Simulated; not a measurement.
Cn I, 112 electrons, occupied as [Rn] 5f14 6d8 7s2 7p2 (a chosen configuration; the ground configuration is not known).

Calculated with a radial shooting solver on a logarithmic mesh with Libxc functionals: Dirac Kohn-Sham, PBE, spin-unpolarised, spherical densities, point nucleus; open shells are shared between the two j in proportion to 2j + 1.

Energy parts (eV):
| part | energy |
|---|---|
| total | -1293188.05 |
| kinetic | 1894896.71 |
| electron-nucleus | -3628348.76 |
| Hartree | 459478.57 |
| exchange-correlation | -19214.57 |

Orbitals (lengths in bohr, moments of r in powers of bohr; <r^-3> diverges for s and p1/2):
| orbital | occ. | eigenvalue (eV) | <r> | <r^2> | <r^-3> | <1/r> |
|---|---|---|---|---|---|---|
| 1s1/2 | 2 | -192971.4 | 0.009718 | 0.0001385 | - | 192.6 |
| 2s1/2 | 2 | -39222.22 | 0.03995 | 0.001972 | - | 51.46 |
| 2p1/2 | 2 | -37968.37 | 0.03114 | 0.001280 | - | 51.00 |
| 2p3/2 | 4 | -27060.19 | 0.04462 | 0.002434 | 74070 | 28.75 |
| 3s1/2 | 2 | -10496.40 | 0.1062 | 0.01309 | - | 17.86 |
| 3p1/2 | 2 | -9945.794 | 0.09848 | 0.01150 | - | 17.64 |
| 3p3/2 | 4 | -7307.356 | 0.1225 | 0.01751 | 20130 | 11.71 |
| 3d3/2 | 4 | -6543.585 | 0.1044 | 0.01281 | 3648 | 11.61 |
| 3d5/2 | 6 | -6096.245 | 0.1109 | 0.01432 | 2427 | 10.75 |
| 4s1/2 | 2 | -2996.304 | 0.2281 | 0.05902 | - | 7.541 |
| 4p1/2 | 2 | -2738.829 | 0.2243 | 0.05758 | - | 7.385 |
| 4p3/2 | 4 | -1987.662 | 0.2682 | 0.08178 | 5903 | 5.375 |
| 4d3/2 | 4 | -1616.542 | 0.2595 | 0.07762 | 1046 | 5.207 |
| 4d5/2 | 6 | -1496.193 | 0.2711 | 0.08446 | 670.5 | 4.899 |
| 4f5/2 | 6 | -1009.148 | 0.2504 | 0.07236 | 182.4 | 4.685 |
| 4f7/2 | 8 | -973.7708 | 0.2558 | 0.07535 | 165.1 | 4.571 |
| 5s1/2 | 2 | -778.5197 | 0.4519 | 0.2287 | - | 3.463 |
| 5p1/2 | 2 | -666.1375 | 0.4606 | 0.2386 | - | 3.333 |
| 5p3/2 | 4 | -451.5586 | 0.5468 | 0.3356 | 1678 | 2.556 |
| 5d3/2 | 4 | -296.2781 | 0.5785 | 0.3792 | 268.5 | 2.352 |
| 5d5/2 | 6 | -266.1578 | 0.6041 | 0.4134 | 168.3 | 2.225 |
| 6s1/2 | 2 | -144.6319 | 0.9246 | 0.9524 | - | 1.532 |
| 6p1/2 | 2 | -104.8624 | 0.9901 | 1.097 | - | 1.409 |
| 5f5/2 | 6 | -83.4405 | 0.7026 | 0.5740 | 33.72 | 1.851 |
| 5f7/2 | 8 | -77.1265 | 0.7195 | 0.6022 | 29.96 | 1.803 |
| 6p3/2 | 4 | -60.2302 | 1.222 | 1.672 | 325.4 | 1.077 |
| 6d3/2 | 3.2 | -16.8210 | 1.586 | 2.892 | 33.09 | 0.8188 |
| 7s1/2 | 2 | -14.1591 | 2.283 | 5.874 | - | 0.5670 |
| 6d5/2 | 4.8 | -13.2707 | 1.705 | 3.358 | 19.21 | 0.7581 |
| 7p1/2 | 0.666667 | -6.1165 | 2.858 | 9.392 | - | 0.4491 |
| 7p3/2 | 1.33333 | -2.5379 | 4.089 | 19.52 | 20.80 | 0.3084 |

The highest occupied level is 7p3/2 at -2.538 eV. The density falls to 0.001 e/bohr^3 at r = 4.89 bohr.

The run behind this took 0.33 s on one thread (processor not recorded).
